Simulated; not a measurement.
Results of a calculation; reference values are marked as such.
All-electron atom: Lr in [Rn] 5f14 7s2 7p1 (the NIST ground configuration). Level of theory: Dirac Kohn-Sham, PBEsol, spin-unpolarised, spherical densities, point nucleus; open shells are shared between the two j in proportion to 2j + 1 (a radial shooting solver on a logarithmic mesh with Libxc functionals).

Spin-orbit splittings of the eigenvalues, e(l+1/2) - e(l-1/2), with zeta = 2 splitting/(2l+1) and mean radii in bohr:

| shell | occ. | splitting (eV) | zeta (eV) | <r> j=l-1/2 | <r> j=l+1/2 |
|---|---|---|---|---|---|
| 2p | 6 | 6843 | 4562 | 0.03731 | 0.04919 |
| 3p | 6 | 1623 | 1082 | 0.1149 | 0.1361 |
| 3d | 10 | 303.4 | 121.3 | 0.1165 | 0.1225 |
| 4p | 6 | 446.5 | 297.7 | 0.2620 | 0.3019 |
| 4d | 10 | 77.56 | 31.02 | 0.2948 | 0.3060 |
| 4f | 14 | 21.92 | 6.264 | 0.2873 | 0.2926 |
| 5p | 6 | 118.9 | 79.26 | 0.5497 | 0.6330 |
| 5d | 10 | 17.33 | 6.934 | 0.6869 | 0.7149 |
| 5f | 14 | 2.653 | 0.7581 | 0.9764 | 1.012 |
| 6p | 6 | 18.55 | 12.37 | 1.301 | 1.585 |
| 7p | 1 | 1.095 | 0.7299 | 4.388 | 5.483 |

Run time: the calculation behind this took 0.27 s on one thread (processor not recorded).
